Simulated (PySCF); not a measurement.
## Pa⁷³⁺ (protactinium, charge +73): Hartree-Fock from Schrödinger to Dirac-Coulomb-Breit

Occupied: 1s1/2, 2s1/2, 2p1/2, 2p3/2, 3s1/2, 3p1/2, 3p3/2. Hartree-Fock calculated with PySCF 2.14 in an uncontracted even-tempered set (16 s from 12 bohr⁻², ratio 2.7; 14 p from 15 bohr⁻², ratio 2.7), Gaussian nucleus throughout. NR is non-relativistic, sf-X2C the spin-free one-electron X2C Hamiltonian, X2C adds the bare one-electron spin-orbit term, X2C-SNSO screens it by Boettger's factors, DC is four-component Dirac-Coulomb, and the Gaunt and Breit terms are added at first order (total energies over the DC spinors, levels after relaxing the spinors in that mean field). QED terms are absent. Levels marked empty are virtual spinors of this ion; the basis has s and p functions only, so 3d, which can lie below the n = 4 levels, is absent.

| Hamiltonian | E (hartree) |
| --- | --- |
| NR | -18657.5466 |
| sf-X2C | -20735.2695 |
| X2C | -20813.9674 |
| X2C-SNSO | -20810.0867 |
| DC | -20824.1374 |
| DC+Gaunt | -20790.3183 |
| DC+Breit | -20793.5093 |

```csv
level (eV),NR,sf-X2C,X2C,X2C-SNSO,DC,DC+Gaunt,DC+Breit
1s1/2,-104977.9,-119592.6,-119520.9,-119524.5,-119711.3,-119203.6,-119240.7
2s1/2,-23155.3,-27369.2,-27347.9,-27348.9,-27379.4,-27317.8,-27323.0
2p1/2,-22627.9,-23899.2,-26692.6,-26612.0,-26637.1,-26538.0,-26546.6
2p3/2,-22627.9,-23899.2,-22906.6,-22926.9,-22947.8,-22886.5,-22895.3
3s1/2,-9453.7,-10746.9,-10740.6,-10740.9,-10748.5,-10733.2,-10735.0
3p1/2,-9228.7,-9730.8,-10464.7,-10444.0,-10450.7,-10426.0,-10428.8
3p3/2,-9228.7,-9730.8,-9462.2,-9467.7,-9472.6,-9456.8,-9459.7
4s1/2 (empty),-4973.9,-5473.5,-5471.9,-5472.0,-5474.6,-5468.8,-5469.6
4p1/2 (empty),-4886.1,-5105.4,-5377.5,-5369.8,-5372.4,-5363.1,-5364.3
4p3/2 (empty),-4886.1,-5105.4,-5006.0,-5008.0,-5009.6,-5003.7,-5005.0
```

How large are the two-electron picture-change error of X2C and the Breit correction in the total energy?

X2C-1e lies 10.1700 hartree above Dirac-Coulomb; Gaunt adds 33.8191 and the full Breit term 30.6281 hartree.

```tsv
interval (eV)	X2C	X2C-SNSO	DC	DC+Gaunt	DC+Breit
2p3/2 − 2p1/2	3786	3685	3689	3652	3651
3p3/2 − 3p1/2	1003	976.3	978.1	969.2	969.1
4p3/2 − 4p1/2	371.5	361.8	362.8	359.3	359.3
```

Weight of the small component: 1s1/2 0.124, 2s1/2 0.0297, 2p1/2 0.0296, 2p3/2 0.0254, 3s1/2 0.0114, 3p1/2 0.0113, 3p3/2 0.0101, 4s1/2 0.00540, 4p1/2 0.00546, 4p3/2 0.00492.

Koopmans' value for the highest occupied level at DC+Breit: 9459.7 eV, against an ionisation energy of 9460 ± 90 eV (theoretical estimate listed by NIST; NIST Atomic Spectra Database, ionization energies); the former lacks relaxation, correlation, QED and recoil.

The whole ladder took 75 s of wall time on 1 thread of Intel(R) Xeon(R) 6975P-C (shared host), launched as `OMP_NUM_THREADS=1 python relrun2.py TASK.json OUT` (a driver that calls PySCF for each Hamiltonian).
